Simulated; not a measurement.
`C#C[O][AlH][CH3]` + `NBO` → `[CH3][AlH][O]BN` + `C#CO`  (ligand exchange at the Al–O bond)

Gas-phase electronic energies from the program, PBE0-D4/def2-TZVP geometries. CCSD(T)/CBS is the MP2 limit (def2-TZVPP, def2-QZVPP) plus CCSD(T) − MP2 in def2-TZVPP, frozen cores. This one scheme is used for every species. DFT in def2-TZVPP. B3LYP here is the variant with VWN-RPA as its local correlation; programs differ in this. One conformer a species, not always the lowest.

`C#C[O][AlH][CH3]`:

```xyz
10

C     0.250    1.966   -1.917
C     0.803    1.340   -1.053
O     1.410    0.683   -0.136
Al    0.855   -0.569    0.923
C    -0.986   -1.141    0.776
H    -0.227    2.526   -2.682
H     1.994   -1.067    1.889
H    -1.206   -1.470   -0.245
H    -1.665   -0.309    0.987
H    -1.228   -1.959    1.458
```

`NBO`:

Z-matrix (Å, degrees):
```
N
B 1 1.397
H 1 1.003 2 122.7
H 1 1.006 2 122.6 3 -180.0
O 2 1.371 1 118.7 3 -180.0
H 2 1.202 1 119.9 3 -0.0
H 5 0.957 2 112.5 1 -180.0
```

`[CH3][AlH][O]BN`:

Cartesian coordinates in Å:
```
C 0.899 -2.363 -0.232
Al -0.218 -0.963 -0.986
O -0.485 0.452 -0.124
B -0.875 1.486 0.657
N -0.170 2.698 0.667
H 1.252 -2.120 0.773
H 1.775 -2.546 -0.863
H 0.354 -3.311 -0.180
H -0.885 -1.059 -2.419
H -1.843 1.384 1.368
H 0.643 2.866 0.100
H -0.447 3.476 1.238
```

`C#CO`:

```xyz
5

C     0.923   -0.174    0.597
C     0.015   -0.031   -0.172
O    -0.923    0.103   -1.063
H     1.724   -0.299    1.283
H    -1.739    0.400   -0.645
```

**Question.** Is it downhill or uphill in electronic energy at CCSD(T)/CBS, and by how much? (Best estimate.)

**Answer.** The calculation gave: Uphill: ΔE = +4.4 kcal/mol.

**Question.** What do these levels give: PBE-D4, PBE0-D4, B3LYP-D4, ωB97X-V, ωB97M-V, r2SCAN, HF/def2-TZVPP, CCSD(T)/def2-TZVPP, HF/def2-QZVPP, SCS-MP2/def2-QZVPP, MP2/CBS(def2), CCSD/CBS(def2)? (Estimate.)

**Answer.** Computed: PBE-D4 5.0, PBE0-D4 4.8, B3LYP-D4 4.5, ωB97X-V 4.5, ωB97M-V 4.4, r2SCAN 4.8, HF/def2-TZVPP 3.6, CCSD(T)/def2-TZVPP 4.3, HF/def2-QZVPP 3.7, SCS-MP2/def2-QZVPP 4.5, MP2/CBS(def2) 4.9, CCSD/CBS(def2) 4.2 kcal/mol.

Largest T1 diagnostic among the species: 0.013.

Wall times of runs on species here (5 to 12 atoms): PBE-D4/def2-TZVPP single point (4 runs), 0.5 to 3.6 s each; B97M-V/def2-TZVPP single point (3 runs), 1.4 to 14 s each; MP2/def2-QZVPP single point (2 runs), 23 to 32 s each; CCSD(T)/def2-TZVPP single point (4 runs), 2.7 s to 9.4 min each. They ran on 2 to 4 threads of Arm Neoverse V1 or Arm Neoverse V2 (where recorded). Some hosts were shared with other jobs. The program was a development build.
